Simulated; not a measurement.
Species: Np19+. Configuration: [Xe] 4f14 5d6 (the NIST ground configuration).

All-electron calculation, non-relativistic Kohn-Sham, TPSS, spin-polarised, spherical densities, point nucleus; open shells are filled with parallel spins first (spin-orbit coupling, left out, can overturn this in heavy ions); meta-GGA in the generalised Kohn-Sham scheme; relativity is left out, which matters for an element this heavy. Program: a radial shooting solver on a logarithmic mesh with Libxc functionals.

Energy parts (hartree):
part                       energy
total                 -26216.8937
kinetic                26212.3920
electron-nucleus      -61112.3531
Hartree                 9110.4492
exchange-correlation    -427.3818

Orbitals (lengths in bohr, moments of r in powers of bohr; r(90%) holds 90 % of the orbital's charge):
[
 {"orbital": "1s up", "occ.": "1", "eigenvalue (hartree)": "-3792.069", "<r^4>": "3.135e-07", "r(90%)": "0.0289", "<r^2>": "0.0003529"},
 {"orbital": "1s down", "occ.": "1", "eigenvalue (hartree)": "-3792.070", "<r^4>": "3.135e-07", "r(90%)": "0.0289", "<r^2>": "0.0003529"},
 {"orbital": "2s up", "occ.": "1", "eigenvalue (hartree)": "-670.9726", "<r^4>": "0.00004899", "r(90%)": "0.104", "<r^2>": "0.005416"},
 {"orbital": "2s down", "occ.": "1", "eigenvalue (hartree)": "-670.9299", "<r^4>": "0.00004899", "r(90%)": "0.104", "<r^2>": "0.005416"},
 {"orbital": "2p up", "occ.": "3", "eigenvalue (hartree)": "-649.6993", "<r^4>": "0.00003037", "r(90%)": "0.0924", "<r^2>": "0.003977"},
 {"orbital": "2p down", "occ.": "3", "eigenvalue (hartree)": "-649.6675", "<r^4>": "0.00003037", "r(90%)": "0.0924", "<r^2>": "0.003977"},
 {"orbital": "3s up", "occ.": "1", "eigenvalue (hartree)": "-180.3676", "<r^4>": "0.001568", "r(90%)": "0.246", "<r^2>": "0.03256"},
 {"orbital": "3s down", "occ.": "1", "eigenvalue (hartree)": "-180.3529", "<r^4>": "0.001568", "r(90%)": "0.246", "<r^2>": "0.03255"},
 {"orbital": "3p up", "occ.": "3", "eigenvalue (hartree)": "-169.9803", "<r^4>": "0.001360", "r(90%)": "0.238", "<r^2>": "0.02969"},
 {"orbital": "3p down", "occ.": "3", "eigenvalue (hartree)": "-169.9646", "<r^4>": "0.001359", "r(90%)": "0.238", "<r^2>": "0.02969"},
 {"orbital": "3d up", "occ.": "5", "eigenvalue (hartree)": "-150.6631", "<r^4>": "0.0008660", "r(90%)": "0.214", "<r^2>": "0.02244"},
 {"orbital": "3d down", "occ.": "5", "eigenvalue (hartree)": "-150.6331", "<r^4>": "0.0008660", "r(90%)": "0.214", "<r^2>": "0.02244"},
 {"orbital": "4s up", "occ.": "1", "eigenvalue (hartree)": "-56.22176", "<r^4>": "0.02974", "r(90%)": "0.511", "<r^2>": "0.1450"},
 {"orbital": "4s down", "occ.": "1", "eigenvalue (hartree)": "-56.20299", "<r^4>": "0.02969", "r(90%)": "0.510", "<r^2>": "0.1450"},
 {"orbital": "4p up", "occ.": "3", "eigenvalue (hartree)": "-51.40102", "<r^4>": "0.03049", "r(90%)": "0.515", "<r^2>": "0.1453"},
 {"orbital": "4p down", "occ.": "3", "eigenvalue (hartree)": "-51.37700", "<r^4>": "0.03043", "r(90%)": "0.515", "<r^2>": "0.1453"},
 {"orbital": "4d up", "occ.": "5", "eigenvalue (hartree)": "-42.44163", "<r^4>": "0.03137", "r(90%)": "0.521", "<r^2>": "0.1436"},
 {"orbital": "4d down", "occ.": "5", "eigenvalue (hartree)": "-42.40564", "<r^4>": "0.03126", "r(90%)": "0.521", "<r^2>": "0.1435"},
 {"orbital": "4f up", "occ.": "7", "eigenvalue (hartree)": "-30.05142", "<r^4>": "0.03084", "r(90%)": "0.521", "<r^2>": "0.1333"},
 {"orbital": "4f down", "occ.": "7", "eigenvalue (hartree)": "-30.00919", "<r^4>": "0.03059", "r(90%)": "0.520", "<r^2>": "0.1329"},
 {"orbital": "5s up", "occ.": "1", "eigenvalue (hartree)": "-22.50411", "<r^4>": "0.4363", "r(90%)": "0.996", "<r^2>": "0.5664"},
 {"orbital": "5s down", "occ.": "1", "eigenvalue (hartree)": "-22.28960", "<r^4>": "0.4361", "r(90%)": "0.995", "<r^2>": "0.5656"},
 {"orbital": "5p up", "occ.": "3", "eigenvalue (hartree)": "-20.53625", "<r^4>": "0.4979", "r(90%)": "1.03", "<r^2>": "0.6021"},
 {"orbital": "5p down", "occ.": "3", "eigenvalue (hartree)": "-20.31995", "<r^4>": "0.4990", "r(90%)": "1.03", "<r^2>": "0.6020"},
 {"orbital": "5d up", "occ.": "5", "eigenvalue (hartree)": "-17.01917", "<r^4>": "0.6630", "r(90%)": "1.11", "<r^2>": "0.6872"},
 {"orbital": "5d down", "occ.": "1", "eigenvalue (hartree)": "-16.80537", "<r^4>": "0.6698", "r(90%)": "1.11", "<r^2>": "0.6895"}
]

The highest occupied level is 5d down at -457.30 eV. Summed over all electrons, <r^2> = 13.83 bohr^2, which gives a Langevin (diamagnetic) susceptibility term of -11 x 10^-6 cm^3/mol. The spin density at the nucleus is -4.779 e/bohr^3 (1s -0.027, 2s -1.818, 3s -1.428, 4s 1.943, 5s -3.449). Spin moment in Bohr magnetons: 4.

Timing: the run behind this took 0.23 s of wall time on one thread (processor not recorded).
